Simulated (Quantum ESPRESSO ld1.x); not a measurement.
ld1.x (Quantum ESPRESSO 7.5) input

```
 &input
    zed=89.0,
    iswitch=1,
    rel=2,
    dft='REVPBE',
    config='[Rn]',
    rel_dist='average',
    verbosity='high',
    lsmall=.true.,
    prefix='ld1',
    max_out_wfc=37,
    file_charge='ld1.rho',
 /
```

Command: `OMP_NUM_THREADS=1 ld1.x < ld1.in > ld1.out`

It prints (banner and zero overlaps left out):

```
     Program LD1 v.7.5 starts

     --------------------------- All-electron run ----------------------------

     dirac relativistic calculation

     atomic number is 89.00
     dft =REVPBE   lsd =0 sic =0 latt =0  beta=0.20 tr2=1.0E-14
     Exchange-correlation= REVPBE
                           (   1   4   4   4   0   0   0)
     mesh =2137 r(mesh) =  99.42103 a.u. xmin = -8.00 dx = 0.00800
     1 Ry =  13.60569312 eV, c = 137.03599908

     n l j   nl                  e(Ry)          e(Ha)          e(eV)
     Spin orbit split results
     1 0 0.5 1S 1( 2.00)   -7858.137330881   -3929.068665440-106915.4050423
     2 0 0.5 2S 1( 2.00)   -1450.378664424    -725.189332212 -19733.4070203
     2 1 0.5 2P 1( 2.00)   -1396.682601227    -698.341300614 -19002.8348625
     2 1 1.5 2P 1( 4.00)   -1157.718063659    -578.859031829 -15751.5566971
     3 0 0.5 3S 1( 2.00)    -362.795038726    -181.397519363  -4936.0779635
     3 1 0.5 3P 1( 2.00)    -338.506658157    -169.253329079  -4605.6177110
     3 1 1.5 3P 1( 4.00)    -283.936902284    -141.968451142  -3863.1583588
     4 0 0.5 4S 1( 2.00)     -91.337185376     -45.668592688  -1242.7057149
     4 1 0.5 4P 1( 2.00)     -80.525375435     -40.262687717  -1095.6035468
     4 1 1.5 4P 1( 4.00)     -66.547983828     -33.273991914   -905.4314459
     3 2 1.5 3D 1( 4.00)    -245.180541992    -122.590270996  -3335.8512141
     3 2 2.5 3D 1( 6.00)    -233.929374803    -116.964687401  -3182.7712860
     5 0 0.5 5S 1( 2.00)     -20.829639574     -10.414819787   -283.4016839
     5 1 0.5 5P 1( 2.00)     -16.767742351      -8.383871175   -228.1367568
     5 1 1.5 5P 1( 4.00)     -13.634378762      -6.817189381   -185.5051734
     4 2 1.5 4D 1( 4.00)     -49.240449403     -24.620224701   -669.9504438
     4 2 2.5 4D 1( 6.00)     -46.650643345     -23.325321673   -634.7143373
     6 0 0.5 6S 1( 2.00)      -4.544153641      -2.272076821    -61.8263599
     5 2 1.5 5D 1( 4.00)      -7.728103374      -3.864051687   -105.1462029
     5 2 2.5 5D 1( 6.00)      -7.274140881      -3.637070440    -98.9697286
     4 3 2.5 4F 1( 6.00)     -23.973718853     -11.986859427   -326.1790617
     4 3 3.5 4F 1( 8.00)     -23.321431204     -11.660715602   -317.3042362
     6 1 0.5 6P 1( 2.00)      -3.404664777      -1.702332388    -46.3228241
     6 1 1.5 6P 1( 4.00)      -2.887615239      -1.443807620    -39.2880068
     Averaged results
     1 0     1S 1( 2.00)   -7858.137330881   -3929.068665440-106915.4050423
     2 0     2S 1( 2.00)   -1450.378664424    -725.189332212 -19733.4070203
     2 1     2P 1( 6.00)   -1237.372909515    -618.686454757 -16835.3160856
     3 0     3S 1( 2.00)    -362.795038726    -181.397519363  -4936.0779635
     3 1     3P 1( 6.00)    -302.126820909    -151.063410454  -4110.6448095
     4 0     4S 1( 2.00)     -91.337185376     -45.668592688  -1242.7057149
     4 1     4P 1( 6.00)     -71.207114364     -35.603557182   -968.8221462
     3 2     3D 1(10.00)    -238.429841678    -119.214920839  -3244.0032572
     5 0     5S 1( 2.00)     -20.829639574     -10.414819787   -283.4016839
     5 1     5P 1( 6.00)     -14.678833291      -7.339416646   -199.7157012
     4 2     4D 1(10.00)     -47.686565768     -23.843282884   -648.8087799
     6 0     6S 1( 2.00)      -4.544153641      -2.272076821    -61.8263599
     5 2     5D 1(10.00)      -7.455725878      -3.727862939   -101.4403183
     4 3     4F 1(14.00)     -23.600983054     -11.800491527   -321.1077328
     6 1     6P 1( 6.00)      -3.059965085      -1.529982543    -41.6329459

     final scf error:  7.6E-15 reached in  31 iterations

     Etot =  -51570.620605 Ry,  -25785.310303 Ha, -701654.038119 eV

     Ekin =   62206.620350 Ry,   31103.310175 Ha,  846364.186704 eV
     Encl = -132111.304234 Ry,  -66055.652117 Ha,-1797465.863487 eV
     Eh   =   19235.023371 Ry,    9617.511686 Ha,  261705.825204 eV
     Exc  =    -900.960093 Ry,    -450.480046 Ha,  -12258.186540 eV
```

Run on one thread of a shared host, so times are rough (Intel(R) Xeon(R) Processor @ 2.60GHz): 0.68 s of CPU time, 2 s wall, 31 iterations on 2137 mesh points.
